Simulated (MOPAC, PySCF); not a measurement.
CH12Si4, SMILES `[SiH3]C([SiH3])([SiH3])[SiH3]`, neutral singlet in the gas phase. 

Z-matrix (Å, degrees):
```
C
Si 1 1.8923
H 2 1.4957 1 110.23
H 2 1.4957 3 108.70 1 120.92
H 2 1.4957 3 108.70 4 118.17
Si 1 1.8923 2 109.47 3 60.00
H 6 1.4957 1 110.23 2 180.00
H 6 1.4957 7 108.70 1 -120.92
H 6 1.4957 7 108.70 8 -118.17
Si 1 1.8923 2 109.47 3 -60.00
H 10 1.4957 1 110.23 2 59.99
H 10 1.4957 11 108.70 1 120.92
H 10 1.4957 11 108.70 12 118.17
Si 1 1.8923 2 109.47 3 180.00
H 14 1.4957 1 110.23 2 60.01
H 14 1.4957 15 108.70 1 120.92
H 14 1.4957 15 108.70 16 118.17
```
Charge 0, multiplicity 1.

All levels are single points at this geometry (PBE0-D3(BJ)/def2-SVP); Pople sets use spherical d functions. Orbital energies aren't observables, and empty levels follow the basis.

SVWN5/6-31G* in PySCF gives gap (eV) = 6.50.

Q: Estimate the gap (eV) from each of these levels: TPSSh-D3(BJ)/def2-TZVP in PySCF; B3LYP/3-21G in PySCF; B3LYP/6-311+G** in PySCF; B3LYP/LANL2DZ in PySCF; BP86/6-31G* in PySCF; PBE/6-31G* in PySCF; HF/3-21G in PySCF; HF/6-31G* in PySCF; AM1 in MOPAC; PM3 in MOPAC; PM6 in MOPAC; PM7 in MOPAC.

A: 
| level | gap (eV) |
|---|---|
| TPSSh-D3(BJ)/def2-TZVP in PySCF | 7.61 |
| B3LYP/3-21G in PySCF | 8.66 |
| B3LYP/6-311+G** in PySCF | 8.09 |
| B3LYP/LANL2DZ in PySCF | 8.59 |
| BP86/6-31G* in PySCF | 6.75 |
| PBE/6-31G* in PySCF | 6.71 |
| HF/3-21G in PySCF | 15.11 |
| HF/6-31G* in PySCF | 14.98 |
| AM1 in MOPAC | 11.61 |
| PM3 in MOPAC | 10.58 |
| PM6 in MOPAC | 10.79 |
| PM7 in MOPAC | 12.47 |
